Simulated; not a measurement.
Values are calculated unless marked as measured or tabulated.
All-electron atom: Hs+ in [Rn] 5f14 6d5 7s2.

Level of theory: scalar-relativistic Kohn-Sham, LDA (Slater exchange, Perdew-Wang correlation), spin-polarised, spherical densities, finite nucleus; open shells are filled with parallel spins first (spin-orbit coupling, left out, can overturn this in heavy ions); Fermi nuclear charge, rms radius 5.97 fm (estimated from 0.836 A^(1/3) + 0.57 fm) (a radial shooting solver on a logarithmic mesh with Libxc functionals).

Energy parts (hartree):
total: -42504.8535
kinetic: 54564.9257
electron-nucleus: -111750.2013
Hartree: 15296.7929
exchange-correlation: -616.3707

Orbitals (lengths in bohr, moments of r in powers of bohr; <r^-3> diverges for s and p1/2):
1s up: occ. 1; eigenvalue (hartree) -6394.744
1s down: occ. 1; eigenvalue (hartree) -6394.744
2s up: occ. 1; eigenvalue (hartree) -1278.964
2s down: occ. 1; eigenvalue (hartree) -1278.959
2p up: occ. 3; eigenvalue (hartree) -986.0851; <r^-3> 97360
2p down: occ. 3; eigenvalue (hartree) -986.0806; <r^-3> 97360
3s up: occ. 1; eigenvalue (hartree) -339.3001
3s down: occ. 1; eigenvalue (hartree) -339.2978
3p up: occ. 3; eigenvalue (hartree) -260.7031; <r^-3> 25210
3p down: occ. 3; eigenvalue (hartree) -260.7008; <r^-3> 25210
3d up: occ. 5; eigenvalue (hartree) -209.0722; <r^-3> 2337
3d down: occ. 5; eigenvalue (hartree) -209.0686; <r^-3> 2337
4s up: occ. 1; eigenvalue (hartree) -94.90530
4s down: occ. 1; eigenvalue (hartree) -94.90109
4p up: occ. 3; eigenvalue (hartree) -69.42446; <r^-3> 7193
4p down: occ. 3; eigenvalue (hartree) -69.42036; <r^-3> 7193
4d up: occ. 5; eigenvalue (hartree) -49.77054; <r^-3> 625.3
4d down: occ. 5; eigenvalue (hartree) -49.76585; <r^-3> 625.3
4f up: occ. 7; eigenvalue (hartree) -30.94662; <r^-3> 146.4
4f down: occ. 7; eigenvalue (hartree) -30.94220; <r^-3> 146.4
5s up: occ. 1; eigenvalue (hartree) -23.81223
5s down: occ. 1; eigenvalue (hartree) -23.80313
5p up: occ. 3; eigenvalue (hartree) -15.40229; <r^-3> 2000
5p down: occ. 3; eigenvalue (hartree) -15.39364; <r^-3> 2000
5d up: occ. 5; eigenvalue (hartree) -8.38009; <r^-3> 150.5
5d down: occ. 5; eigenvalue (hartree) -8.37026; <r^-3> 150.6
6s up: occ. 1; eigenvalue (hartree) -4.23869
6s down: occ. 1; eigenvalue (hartree) -4.19485
6p up: occ. 3; eigenvalue (hartree) -2.13302; <r^-3> 353.9
6p down: occ. 3; eigenvalue (hartree) -2.05661; <r^-3> 363.4
5f up: occ. 7; eigenvalue (hartree) -1.95255; <r^-3> 23.33
5f down: occ. 7; eigenvalue (hartree) -1.93048; <r^-3> 23.56
7s up: occ. 1; eigenvalue (hartree) -0.61495
6d up: occ. 5; eigenvalue (hartree) -0.56480; <r^-3> 13.71
7s down: occ. 1; eigenvalue (hartree) -0.54044
6d down: occ. 0; eigenvalue (hartree) -0.47070; <r^-3> 13.44

The highest occupied level is 7s down at -14.706 eV. Summed over all electrons, <r^2> = 71.34 bohr^2, which gives a Langevin (diamagnetic) susceptibility term of -56.5 x 10^-6 cm^3/mol. Spin moment in Bohr magnetons: 5. The spin density at the nucleus is -3.1 e/bohr^3 (1s -1.1, 2s -7.4, 3s 2.2, 4s 2.9, 5s -0.2, 6s -131.6, 7s 132.2). The density falls to 0.001 e/bohr^3 at r = 4.29 bohr. The electron density at the nucleus is 2.807e+07 e/bohr^3 (large components only).

The run behind this needed 4.7 s (wall time) on one thread (processor not recorded).
